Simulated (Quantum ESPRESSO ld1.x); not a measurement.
The nuclear charge of the plutonium ion Pu+ is varied continuously with 93 electrons held in [Rn] 5f6 7s1. All-electron calculation, Dirac Kohn-Sham, relativistic LDA (MacDonald-Vosko exchange, VWN5 correlation), spin-unpolarised, spherical densities, point nucleus; open shells fill j = l - 1/2 first. Program: ld1.x of Quantum ESPRESSO 7.5. By the Hellmann-Feynman theorem dE/dZ = E(electron-nucleus)/Z, the electronic potential at the nucleus.

Z     E (hartree)  E(electron-nucleus)/Z (hartree)   HOMO  e(HOMO) (eV)  <r> HOMO (bohr)
93.6    -29278.18                         -810.786  5f5/2        -4.202            1.499
93.8    -29440.65                         -813.927  5f5/2        -6.289            1.445
94      -29603.75                         -817.074  5f5/2        -8.551            1.400
94.2    -29767.48                         -820.229  7s1/2       -10.540            3.649
94.4    -29931.84                         -823.392  7s1/2       -11.994            3.553
94.6    -30096.84                         -826.564  7s1/2       -13.505            3.465
94.8    -30262.47                         -829.746  7s1/2       -15.068            3.384
95      -30428.74                         -832.937  7s1/2       -16.682            3.308

The central difference of E at Z = 94 is -817.075 hartree, to compare with the third column; the second derivative is -15.8 hartree.

Run times: 8 timed runs behind this needed 0.92 to 1.5 s of wall time each (median 1.1 s), on one thread (processor not recorded).
